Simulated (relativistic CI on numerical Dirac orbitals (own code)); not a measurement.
## Calculated levels, Md LVI

These numbers are calculated, not measured: Dirac-Coulomb-Breit CI, orbitals from a KLI potential per configuration, model QED, unscaled Slater integrals (own radial code, finite nucleus).

CI space (outside the closed core [Ar] 3d10): 4s²4p⁶4d¹⁰, 4s²4p⁶4d⁹4f, 4s²4p⁵4d¹⁰4f, 4s4p⁶4d¹⁰4f, 4s²4p⁶4d⁹5s, 4s²4p⁶4d⁹5p, 4s²4p⁶4d⁹5d, 4s²4p⁵4d¹⁰5s, 4s²4p⁶4d⁹5f, 4s²4p⁵4d¹⁰5p, 4s²4p⁶4d⁹5g, 4s²4p⁶4d⁹6s, 4s²4p⁵4d¹⁰5d, 4s4p⁶4d¹⁰5s, 4s²4p⁶4d⁹6p, 4s²4p⁵4d¹⁰5f, 4s²4p⁶4d⁹6d, 4p⁶4d¹⁰4f², 4p⁶4d⁹4f³, 4p⁵4d¹⁰4f³, 4p⁶4d⁹4f²5s, 4p⁶4d⁹4f²5p, 4p⁶4d⁹4f²5d. Double excitations out of closed p, d and f shells are left out; levels of such configurations are missing from the list, as are those of other unlisted configurations, and high levels can miss mixing partners. These lack a partner that the ground configuration has and come out too high: 4s²4p⁵4d¹⁰5s, 4s²4p⁶4d⁹5f, 4s²4p⁵4d¹⁰5p, 4s²4p⁶4d⁹5g, 4s²4p⁶4d⁹6s.

```tsv
No.	Configuration	Term	J	E (eV)	%	Next component (%)	Landé g
1	4s²4p⁶4d¹⁰	¹S	0	0.00	100		
2	4s²4p⁶4d⁹4f	³P°	0	322.56	100		
3	4s²4p⁶4d⁹4f	³P°	1	328.19	70	30 ³D°	1.192
4	4s²4p⁶4d⁹4f	³H°	5	333.57	54	41 ¹H°	1.018
5	4s²4p⁶4d⁹4f	³D°	2	335.11	53	26 ³F°	1.068
6	4s²4p⁶4d⁹4f	³F°	3	339.42	56	17 ³G°	1.049
7	4s²4p⁶4d⁹4f	³G°	4	340.33	50	26 ¹G°	1.019
8	4s²4p⁶4d⁹4f	³H°	6	357.10	100		1.158
9	4s²4p⁶4d⁹4f	¹D°	2	358.85	51	33 ³P°	1.115
10	4s²4p⁶4d⁹4f	³F°	4	365.22	66	31 ¹G°	1.151
11	4s²4p⁶4d⁹4f	³G°	5	367.97	81	17 ¹H°	1.155
12	4s²4p⁶4d⁹4f	³D°	3	369.08	47	43 ¹F°	1.127
13	4s²4p⁶4d⁹4f	³D°	1	382.17	59	27 ³P°	0.829
14	4s²4p⁶4d⁹4f	³H°	4	420.01	82	15 ¹G°	0.828
15	4s²4p⁶4d⁹4f	³F°	2	423.54	50	40 ¹D°	0.868
16	4s²4p⁶4d⁹4f	³G°	3	431.67	69	26 ¹F°	0.825
17	4s²4p⁶4d⁹4f	³P°	2	444.09	44	42 ³D°	1.249
18	4s²4p⁶4d⁹4f	³H°	5	449.00	45	41 ¹H°	1.034
19	4s²4p⁶4d⁹4f	³F°	3	453.71	40	35 ³D°	1.131
20	4s²4p⁶4d⁹4f	³G°	4	455.33	47	28 ¹G°	1.066
21	4s²4p⁶4d⁹4f	¹P°	1	473.03	86	11 ³D°	0.955
22	4s²4p⁵4d¹⁰4f	³D	1	723.01	100		0.491
23	4s²4p⁵4d¹⁰4f	³G	4	730.55	55	41 ¹G	1.028
24	4s²4p⁵4d¹⁰4f	³D	2	731.30	59	40 ³F	0.955
25	4s²4p⁵4d¹⁰4f	³F	3	735.59	51	23 ³G	0.993
26	4s²4p⁵4d¹⁰4f	³G	5	753.74	100		1.191
27	4s²4p⁵4d¹⁰4f	¹F	3	758.84	45	41 ³D	1.130
28	4s²4p⁵4d¹⁰4f	³F	4	764.11	70	25 ¹G	1.170
29	4s²4p⁵4d¹⁰4f	¹D	2	765.97	64	21 ³D	0.975
30	4s²4p⁶4d⁹5s	³D	3	978.08	100		1.325
31	4s²4p⁶4d⁹5s	¹D	2	979.94	58	42 ³D	1.060
32	4s²4p⁶4d⁹5s	³D	1	1066.77	100		0.488
33	4s²4p⁶4d⁹5s	³D	2	1068.03	58	42 ¹D	1.088
34	4s²4p⁶4d⁹5p	³P°	2	1069.64	50	34 ³D°	1.289
35	4s²4p⁶4d⁹5p	³F°	3	1070.85	45	33 ¹F°	1.100
36	4s²4p⁶4d⁹5p	³F°	2	1158.56	76	19 ¹D°	0.754
37	4s²4p⁶4d⁹5p	³D°	1	1161.72	49	32 ¹P°	0.833
38	4s²4p⁵4d¹⁰4f	³G	3	1197.39	72	20 ¹F	0.818
39	4s²4p⁵4d¹⁰4f	³F	2	1207.37	44	35 ¹D	0.879
40	4s²4p⁵4d¹⁰4f	³D	3	1224.34	53	31 ³F	1.191
41	4s²4p⁵4d¹⁰4f	³G	4	1227.18	41	34 ¹G	1.075
42	4s²4p⁶4d⁹5p	³F°	4	1261.79	100		1.243
43	4s²4p⁶4d⁹5p	¹D°	2	1263.09	48	40 ³P°	1.200
44	4s²4p⁶4d⁹5p	¹P°	1	1263.45	59	32 ³P°	1.113
45	4s²4p⁶4d⁹5p	³D°	3	1266.60	71	27 ¹F°	1.232
46	4s²4p⁶4d⁹5p	³P°	0	1347.43	100		
47	4s²4p⁶4d⁹5p	³P°	1	1351.17	47	43 ³D°	1.019
48	4s²4p⁶4d⁹5p	³F°	3	1351.89	53	40 ¹F°	1.060
49	4s²4p⁶4d⁹5p	³D°	2	1353.82	51	21 ¹D°	1.067
50	4s²4p⁵4d¹⁰5s	³P°	2	1375.07	95	2 4s²4p⁶4d⁹5p ³D°	1.480
51	4s²4p⁵4d¹⁰5s	¹P°	1	1377.85	65	32 ³P°	1.161
52	4s²4p⁶4d⁹5d	³P	1	1393.92	45	38 ³S	1.571
53	4s4p⁶4d¹⁰4f	³F°	2	1397.71	100		0.658
54	4s²4p⁶4d⁹5d	³G	4	1400.05	51	41 ¹G	1.039
55	4s²4p⁶4d⁹5d	³D	2	1400.45	49	28 ³P	1.178
56	4s4p⁶4d¹⁰4f	³F°	3	1400.82	72	28 ¹F°	1.050
57	4s²4p⁶4d⁹5d	³F	3	1403.41	49	22 ¹F	1.080
58	4s4p⁶4d¹⁰4f	³F°	4	1424.37	100		1.241
59	4s4p⁶4d¹⁰4f	¹F°	3	1430.58	72	28 ³F°	1.016
60	4s²4p⁶4d⁹5d	¹P	1	1434.52	56	24 ³S	1.148
61	4s²4p⁶4d⁹5d	³G	5	1436.33	100		1.193
62	4s²4p⁶4d⁹5d	³D	3	1439.58	61	36 ¹F	1.189
63	4s²4p⁶4d⁹5d	¹D	2	1439.99	48	44 ³P	1.184
64	4s²4p⁶4d⁹5d	³F	4	1441.25	81	19 ¹G	1.195
65	4s²4p⁶4d⁹5d	³P	0	1454.30	77	23 ¹S	
66	4s²4p⁵4d¹⁰5p	³D	2	1467.12	48	32 ¹D	1.144
67	4s²4p⁵4d¹⁰5p	³P	1	1467.35	46	29 ³S	1.481
68	4s²4p⁶4d⁹5d	³G	3	1488.52	82	17 ¹F	0.790
69	4s²4p⁶4d⁹5d	³D	1	1488.76	52	37 ¹P	0.828
70	4s²4p⁶4d⁹5d	³F	2	1493.53	64	30 ¹D	0.805
```

Energies count from the lowest computed level; ° marks odd parity.

The mean weight of the leading LS term, summed over parents, in these 70 levels is 65 %, and that of the leading jj configuration (from the same eigenvectors) 98 %, so jj coupling describes them better and the LS labels are nominal.

At this charge energies of transitions that change n are usually good to better than 1 %, and those within a shell (Δn = 0) to a few per cent.

LS names give the leading component of a level, which can be under half, so a name can repeat, a term be missing and a line seem to break the LS rules.

Run time: the calculation behind this took 5.5 s on one thread of Intel Xeon Platinum 8259CL (Skylake/Cascade Lake). The host was shared with other jobs.
